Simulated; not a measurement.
PBE against PBE0 for Al2(mu-F)2(OH)4, multiplicity 1. Each level is taken at its own relaxed geometries (where no basis is named, def2-SVP; DFT functionals carry a dispersion term only where D3 is named).

The structure compared is the lowest at PBE0 among those that both levels reach and that pass the checks made (modes over 15 cm⁻¹, clear bonding, no singlet with degenerate open orbitals and, where defined, T1 under 0.022 for singlets or 0.03 for open shells and <S²> within 0.1 of the pure value). Its geometry at PBE0:

```xyz
12

Al    -0.0553     1.0992    -0.8692
Al     0.0561    -1.0993     0.8691
F     -1.1070     0.1986     0.3223
O      0.4115     2.5677    -0.1739
H      0.4270     3.4092    -0.6294
O     -0.5509     0.9450    -2.4746
H     -0.8317     0.1613    -2.9456
F      1.1078    -0.1987    -0.3223
O      0.5511    -0.9452     2.4747
H      0.8290    -0.1610     2.9466
O     -0.4100    -2.5678     0.1734
H     -0.4277    -3.4091     0.6292
```
Charge 0, spin multiplicity 1.

```
quantity                                 PBE   PBE0  PBE − PBE0
-------------------------------------  -----  -----  ----------
mean F–Al bond (Å)                     1.845  1.827      +0.019
mean O–Al bond (Å)                     1.706  1.689      +0.017
mean O–H bond (Å)                      0.968  0.957      +0.012
highest mode (cm⁻¹)                     3839   4013        -174
harmonic zero-point energy (kcal/mol)  37.10  38.54       -1.44
```

The ab initio and DFT runs are restricted. PBE started from a stationary point reached with GFN2-xTB; PBE0 started from a stationary point reached with GFN2-xTB. Only some starts were tried; other isomers or loose complexes may lie lower. Modes are matched by rank, not by symmetry. 

PBE0 is itself an approximate functional, so these are differences between two approximations. Differences are taken before rounding.
Bonds are judged by distance (1.2 times the sum of covalent radii, 1.32 for bridging hydrogen, 1.5 where pieces are held stiffly; atoms across a flat four-ring of two O, N, S or halogen bridges, and doubly bridged s-block atoms, are not joined).
